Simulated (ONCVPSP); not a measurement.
# Debugging a pseudopotential input (fluorine, ONCVPSP 4.0.1)

Command:

```bash
oncvpsp.x < F.dat > F.out
```

Input:

```
# ATOM AND REFERENCE CONFIGURATION
# atsym  z   nc   nv     iexc    psfile
  F 9.00    1    2        4      upf
#
#   n    l    f
    1    0    2.00
    2    0    2.00
    2    1    5.00
#
# PSEUDOPOTENTIAL AND OPTIMIZATION
# lmax
    2
#
#   l,   rc,      ep,       ncon, nbas, qcut
    0    0.85    0.00    3    6    8.80
    1    1.90    0.00    4    7    8.20
    2    2.00    0.02    4    7    4.90
#
# LOCAL POTENTIAL
# lloc, lpopt,  rc(5),   dvloc0
    4    5    0.55    0.00
#
# VANDERBILT-KLEINMAN-BYLANDER PROJECTORs
# l, nproj, debl
    0    2    3.10
    1    2    3.80
    2    1    0.50
#
# MODEL CORE CHARGE
# icmod, fcfact, rcfact
    3    4.50    1.50
#
# LOG DERIVATIVE ANALYSIS
# epsh1, epsh2, depsh
   -3.00    5.00    0.02
#
# OUTPUT GRID
# rlmax, drl
    1.00    0.01
#
# TEST CONFIGURATIONS
# ncnf
    4
# nvcnf
#   n    l    f
    2
    2    0    2.00
    2    1    4.00
#
    2
    2    0    2.00
    2    1    3.00
#
    2
    2    0    2.00
    2    1    2.00
#
    2
    2    0    1.00
    2    1    5.00
#
```

This is an input that runs to its end, with one change: rlmax set to 1 bohr. The unchanged file is no sound one. Note: no bound ghost flagged; GHOST(+) flagged for d at 10.6 eV.

Q: How does the run end?

A: The program refuses the input: "test_data: must have rlmax>rcmax".

```
ONCVPSP  (Optimized Norm-Conservinng Vanderbilt PSeudopotential)
scalar-relativistic version 4.0.1

test_data: must have rlmax>rcmax
ERROR: test_data found   1 ERROR; stopping
```
